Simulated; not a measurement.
Reactions of C4H9NO (`CCCC(N)=O`).

Program: an electronic-structure code. Geometries: PBE0-D4/def2-TZVP. ΔE: electronic, gas phase. CCSD(T)/CBS is the MP2 limit (def2-TZVPP, def2-QZVPP) plus CCSD(T) − MP2 in def2-TZVPP, frozen cores. This one scheme is used for every species, atoms too. Functionals use def2-TZVPP. Open shells (•) are unrestricted, without spin–orbit coupling. Spin–orbit coupling would lower the free atoms: a little for C, O. One conformer a species, not always the lowest.

```tsv
reaction	PBE-D4 (kJ/mol)	MP2/CBS(def2) (kJ/mol)	ωB97M-V (kJ/mol)	HF/CBS(def2) (kJ/mol)
`CCCC(N)=O` → dimethylacetamide	44	52	51	58
`CCCC(N)=O` + HCl → `NC(=O)CCl` + ethane	15	25	23	23
`CCCC(N)=O` → 4 C• + 9 H• + N• + O•	6269	6190	6122	4418
`CCCC(N)=O` + `[AlH2][SH]` → `CCC[S][AlH2]` + `NC=O`	31	34	41	47
`CCCC(N)=O` + HCl → `CCCCl` + `NC=O`	34	39	40	37
`CCCC(N)=O` + CH₃NH₂ → `CNC(N)=O` + propane	-41	-36	-39	-45
`CCCC(N)=O` + H₂ → `CCC(N)=O` + CH₄	-68	-65	-70	-86
`CCCC(N)=O` + CH₃OH → `CCCC(=O)OC` + NH₃	-13	-17	-17	-15
`CCCC(N)=O` + `OBO` → `CCOBO` + `CC(N)=O`	37	48	39	29
`CCCC(N)=O` + `CCl` → `NC(=O)CCl` + propane	-7	-2	-1	5
```

**Question.** Give the CCSD(T)/CBS values in the same order. (Estimate.)

**Answer.** The program gave: 52, 26, 6091, 38, 41, -35, -68, -19, 43, 0 kJ/mol.

Largest T1 diagnostic: 0.016, for `NC=O`.

Wall times of runs on species here: PBE0-D4/def2-TZVP vibrational analysis (17 runs), 0.15 s to 5.4 min each. They ran on 2 to 4 threads of various AMD EPYC and Arm Neoverse processors (where recorded), plus one NVIDIA H100 GPU for 2 of the runs. Some shared hosts and GPUs; development build.
